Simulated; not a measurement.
C$_{3}$H$_{8}$AlClO (`CC(C)[O][AlH][Cl]`). Total charge 0; spin multiplicity 1.

Cartesian coordinates in Å:
```
C 0.0293 0.9764 1.3344
C 0.2642 -0.0586 0.2529
C 0.1012 -1.4727 0.7719
O -0.6572 0.1548 -0.7969
Al -0.5618 0.5567 -2.4179
Cl 1.3278 0.8567 -3.2778
H -0.9887 0.8897 1.7225
H 0.1616 1.9858 0.9390
H 0.7299 0.8382 2.1612
H 1.2876 0.0599 -0.1311
H -0.9144 -1.6204 1.1476
H 0.8049 -1.6704 1.5839
H 0.2825 -2.1994 -0.0228
H -1.8670 0.7032 -3.2669
```

Question: List the harmonic frequencies (cm⁻¹, unscaled) at PBE0-D4/def2-TZVP. (An estimate is asked.)

Answer: the program gave: 15, 65, 104, 226, 230, 280, 332, 437, 451, 470, 516, 633, 728, 898, 926, 944, 1080, 1165, 1182, 1203, 1368, 1383, 1398, 1408, 1471, 1475, 1484, 1498, 2008, 3000, 3047, 3051, 3126, 3129, 3131, 3134.

Question: Is this a minimum?

Answer: Yes, all 36 modes are real.

Question: Give the ideal-gas thermochemistry at 298.15 K and 1 bar (rigid rotor, harmonic oscillator; point group Cs, symmetry number 1).

Answer: Zero-point energy 281.1 kJ/mol; H(298) − E = 306.3 kJ/mol; entropy 396.5 J/(mol·K), of which translation 168.8, rotation 119.9, vibration 107.8; G(298) − E = 188.1 kJ/mol. Modes under 100 cm⁻¹ are hindered rotations or soft bends, so the harmonic entropy is rough.

Wall-clock times of runs on this molecule (14 atoms): PBE0-D4/def2-TZVP relaxation, 91 s; PBE0-D4/def2-TZVP vibrational analysis, 2.2 min. They ran on one NVIDIA H100 GPU, with 2 threads (processor not recorded). Some GPUs were shared with other jobs. The program was a development build.
